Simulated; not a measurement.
A set of 12 reactions (ligand exchange), with CCSD(T)/CBS values in kJ/mol:

```tsv
reaction	ΔE
`BN=C=C` + `[SiH3]C[AsH2]` → `B[AsH]C[SiH3]` + `C=C=N`	96.6
`SC[SiH2][SbH2]` + `C#CO` → `C#C[O][SbH2]` + `[SiH3]CS`	22.4
`B[SiH2][SiH2]O` + `[OH][Al]([Cl])[Cl]` → `B[O][Al]([Cl])[Cl]` + `O[SiH2][SiH3]`	-150.0
`N[SiH](F)P` + H₂S → `N[SiH](F)S` + PH₃	-45.7
`O[SiH](O)[NH][GeH3]` + `C[SiH2]O` → `C[SiH2][O][GeH3]` + `N[SiH](O)O`	-26.7
`CN[SiH2]CCl` + HCl → `CN[SiH2]Cl` + `CCl`	-115.8
`CO[SiH2][SiH2]O` + `C=N` → `C=N[SiH2][SiH2]O` + CH₃OH	46.2
`C[Si]O` + CH₃OH → `CO[Si]C` + H₂O	-5.0
`BC(=C)C[SiH3]` + `[CH3][Al]([CH3])[NH2]` → `B[NH][Al]([CH3])[CH3]` + `C=CC[SiH3]`	-108.8
`O[Si@H](Cl)[Si@H](F)Cl` + H₂S → `O[SiH](S)Cl` + `F[SiH2]Cl`	-81.1
`[SH][Zr]([Cl])([Cl])[Cl]` + HBr → `[Cl][Zr]([Cl])([Cl])[Br]` + H₂S	-68.8
`[NH2][W](=[O])([F])=[S]` + HCl → `[NH2][W](=[O])(=[S])[Cl]` + H–F	-13.6
```

Gas-phase electronic energies from the program, PBE0-D4/def2-TZVP geometries. CBS: MP2 limit from def2 TZ/QZ plus the TZ coupled-cluster correction, frozen cores. This one scheme is used for every species. DFT in def2-TZVPP. B3LYP here is the variant with VWN-RPA as its local correlation; programs differ in this. def2 core potentials past Kr. For As, Br, Ge, Sb, W, Zr outer-core shells are correlated without core-valence functions, which leaves a few kJ/mol of doubt a bond. Scalar relativity is left out up to krypton. One conformer a species, not always the lowest.

(1) Give the mean, mean absolute and largest difference (level minus CCSD(T)/CBS, kJ/mol) for: PBE-D4, B3LYP-D4, ωB97X-V, B2PLYP, PBE, PBE0, B3LYP, HF/def2-TZVPP, MP2/def2-TZVPP, SCS-MP2/def2-TZVPP, CCSD/def2-TZVPP, HF/def2-QZVPP, SCS-MP2/def2-QZVPP, CCSD/CBS(def2). (An estimate is asked.)

The largest T1 diagnostic in the set is 0.022, for `[NH2][W](=[O])([F])=[S]` (customary mark 0.02).

CCSD(T)/CBS is a level of theory with its own doubt, and the functionals carry their triple-zeta basis error, so these figures describe this set and don't rank the functionals.

Answers

(1) The calculation gave: 
```
             level  mean  mean absolute  largest
            PBE-D4   5.2            7.0     14.8
          B3LYP-D4   1.5            5.4     17.4
           ωB97X-V   1.4            4.0     19.7
            B2PLYP  -0.6            5.2     13.8
               PBE   5.1            7.2     15.5
              PBE0   3.2            5.4     10.5
             B3LYP   1.3            7.9     22.0
     HF/def2-TZVPP  -3.7           12.7    -24.2
    MP2/def2-TZVPP  -2.9            3.4    -15.9
SCS-MP2/def2-TZVPP  -2.8            4.2     -9.6
   CCSD/def2-TZVPP   0.4            2.6      8.2
     HF/def2-QZVPP  -4.1           13.3    -25.4
SCS-MP2/def2-QZVPP  -3.1            4.3     -9.5
    CCSD/CBS(def2)  -0.1            1.6      4.2
```

Wall times of runs on species here (2 to 14 atoms): PBE-D4/def2-TZVPP single point (44 runs), 0.2 to 6 s each on 2 to 4 threads, plus one NVIDIA H100 GPU for 2 of the runs; wB97X-V/def2-TZVPP single point (44 runs), 0.4 to 22 s each on 2 to 4 threads, plus one NVIDIA H100 GPU for 2 of the runs; MP2/def2-QZVPP single point (28 runs), 3.7 to 45 s each on 2 to 4 threads, plus one NVIDIA H100 GPU for 2 of the runs; PBE0-D4/def2-TZVP vibrational analysis (37 runs), 0.8 s to 3.8 min each on 2 to 4 threads. They ran on various AMD EPYC, Arm Neoverse and Intel Xeon processors (where recorded). Some hosts and some GPUs were shared, so the times are rough. The program was a development build.
